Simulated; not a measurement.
A set of 12 reactions (silylene extrusion), with CCSD(T)/CBS values in kJ/mol:

| reaction | ΔE |
| --- | --- |
| `OC([SiH3])N[SiH3]` → `OCN[SiH3]` + `[SiH2]` | 212.6 |
| `CB[SiH](N)N` → `CBN` + `N[SiH]` | 44.7 |
| `CO[Si](N)(O)[SiH3]` → `CO[SiH3]` + `N[Si]O` | 156.8 |
| `CO[Si@H](O)C[Si@@H](Cl)OC` → `CO[Si]Cl` + `CO[SiH](C)O` | 154.2 |
| `F[Si](Cl)(Cl)[GeH3]` → `Cl[Si]Cl` + `[F][GeH3]` | 252.9 |
| `F[Si](F)([SiH3])Cl` → `F[Si]F` + `[SiH3]Cl` | 149.0 |
| `CCC[SiH2]S` → `CCCS` + `[SiH2]` | 338.3 |
| `C[SiH2][SbH][SH]` → `[CH3][SbH][SH]` + `[SiH2]` | 287.9 |
| `B[SiH2][SiH](C)N` → `B[SiH2]C` + `N[SiH]` | 165.7 |
| `CC[SiH]([SiH3])Cl` → `CC[Si]Cl` + SiH₄ | 191.4 |
| `C#C[SiH](F)Cl` → `C#CF` + `[SiH]Cl` | 520.9 |
| `F[Si](Cl)(Cl)[GeH3]` → `F[Si]Cl` + `[Cl][GeH3]` | 191.6 |

Calculated with an electronic-structure code (gas phase, PBE0-D4/def2-TZVP geometries, no zero-point term in ΔE). CCSD(T)/CBS is the MP2 limit (def2-TZVPP, def2-QZVPP) plus CCSD(T) − MP2 in def2-TZVPP, frozen cores. This one scheme is used for every species. DFT in def2-TZVPP. B3LYP here is the variant with VWN-RPA as its local correlation; programs differ in this. def2 core potentials past Kr. For Ge, Sb outer-core shells are correlated without core-valence functions, which leaves a few kJ/mol of doubt a bond. Scalar relativity is left out up to krypton. One conformer a species, not always the lowest.

(1) Give the mean, mean absolute and largest difference (level minus CCSD(T)/CBS, kJ/mol) for: PBE-D4, r2SCAN-D4, PBE0-D4, B3LYP-D4, B2PLYP, B3LYP, HF/def2-TZVPP, MP2/def2-TZVPP, SCS-MP2/def2-TZVPP, HF/def2-QZVPP, SCS-MP2/def2-QZVPP, HF/CBS(def2), MP2/CBS(def2), CCSD/CBS(def2). (Best estimate.)

The largest T1 diagnostic in the set is 0.015, for `N[SiH]` (customary mark 0.02).

CCSD(T)/CBS is a level of theory with its own doubt, and the functionals carry their triple-zeta basis error, so these figures describe this set and don't rank the functionals.

Results:

(1) The program gave:
```tsv
level	mean	mean absolute	largest
PBE-D4	-2.7	10.5	-41.3
r2SCAN-D4	15.4	15.4	23.9
PBE0-D4	9.6	12.9	20.6
B3LYP-D4	-9.8	9.8	-25.4
B2PLYP	-13.4	13.4	-19.6
B3LYP	-27.4	27.4	-38.3
HF/def2-TZVPP	-20.8	20.8	-30.0
MP2/def2-TZVPP	7.9	7.9	19.2
SCS-MP2/def2-TZVPP	-4.6	5.6	-9.8
HF/def2-QZVPP	-20.8	20.8	-30.9
SCS-MP2/def2-QZVPP	0.0	4.2	13.2
HF/CBS(def2)	-20.8	20.8	-31.0
MP2/CBS(def2)	15.3	15.3	29.8
CCSD/CBS(def2)	-2.7	2.7	-6.1
```

Wall times of runs on species here (3 to 20 atoms): PBE-D4/def2-TZVPP single point (32 runs), 0.3 to 15 s each on 2 to 4 threads, plus one NVIDIA H100 GPU for 5 of the runs; r2SCAN-D4/def2-TZVPP single point (32 runs), 0.55 to 18 s each on 2 to 4 threads, plus one NVIDIA H100 GPU for 5 of the runs; PBE0-D4/def2-TZVP relaxation (32 runs), 1.3 s to 2.4 min each on 2 to 4 threads, plus one NVIDIA H100 GPU for 5 of the runs; PBE0-D4/def2-TZVP vibrational analysis (24 runs), 0.9 s to 9.6 min each on 2 to 4 threads. They ran on various AMD EPYC, Arm Neoverse and Intel Xeon processors (where recorded). Some hosts and some GPUs were shared with other jobs. The program was a development build.
